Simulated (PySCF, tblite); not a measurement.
Isomers of C5H12Si. Calculated harmonic vibrations of the isolated species, GFN2-xTB (tblite), most abundant isotopes, no scaling. The method is semi-empirical: single wavenumbers can be off by several per cent or more. Modes of hydrogen on silicon can be 10 to 20 % off. One conformer each.

Electronic energies: PBE0-D3(BJ)/def2-SVP at its own geometries (PySCF, gas phase).

```json
{"SMILES": "C=CCCC[SiH3]", "electronic energy, lowest = 0 (kJ/mol)": "85.4"}
{"SMILES": "CCC1C[SiH2]C1", "electronic energy, lowest = 0 (kJ/mol)": "35.5"}
{"SMILES": "[SiH3]C1CCCC1", "electronic energy, lowest = 0 (kJ/mol)": "0.0"}
```

Q: How do GFN2-xTB zero-point energies change the relative energies?

A: 
| SMILES | ZPE (kJ/mol) | of it from modes above 1550 cm⁻¹ | electronic (kJ/mol) | with ZPE, lowest = 0 (kJ/mol) | lowest mode (cm⁻¹) | rings |
| --- | --- | --- | --- | --- | --- | --- |
| [SiH3]C1CCCC1 | 401.6 | 201.0 | 0.0 | 0.0 | 41 | 1 |
| CCC1C[SiH2]C1 | 403.1 | 206.2 | 35.5 | 37.0 | 63 | 1 |
| C=CCCC[SiH3] | 390.6 | 212.6 | 85.4 | 74.4 | 53 | 0 |

The zero-point energies span 12.5 kJ/mol, from `C=CCCC[SiH3]` to `CCC1C[SiH2]C1`. The order is unchanged.

Q: And how do the electronic energies of GFN2-xTB itself compare?

A: `[SiH3]C1CCCC1` 0.0; `CCC1C[SiH2]C1` 82.3; `C=CCCC[SiH3]` 116.9 kJ/mol, lowest = 0. Against the energies above, taken from the same isomer `[SiH3]C1CCCC1`, the largest difference is 46.8 kJ/mol. The two levels were optimised apart and needn't hold the same conformer.

Q: What do entropy and thermal enthalpy add at 298.15 K and 1 bar (rigid rotor, harmonic oscillator, one conformer each)?

A: 
```json
{"SMILES": "[SiH3]C1CCCC1", "point group": "Cs", "symmetry number": "1", "S (J/(mol K))": "361.4", "H − H(0) (kJ/mol)": "22.63", "ZPE + H − H(0) − TS (kJ/mol)": "316.5"}
{"SMILES": "CCC1C[SiH2]C1", "point group": "C1", "symmetry number": "1", "S (J/(mol K))": "359.1", "H − H(0) (kJ/mol)": "23.12", "ZPE + H − H(0) − TS (kJ/mol)": "319.2"}
{"SMILES": "C=CCCC[SiH3]", "point group": "C1", "symmetry number": "1", "S (J/(mol K))": "389.4", "H − H(0) (kJ/mol)": "26.20", "ZPE + H − H(0) − TS (kJ/mol)": "300.7"}
```

Wall times with 18 atoms in the input: PBE0-D3(BJ)/def2-SVP geometry optimisation in PySCF (3 runs), 46 to 96 s each. They ran on one thread of Arm Neoverse V1 or Intel Xeon Platinum 8488C. Each time covers all that its run computed. The hosts were shared, so the times are rough.
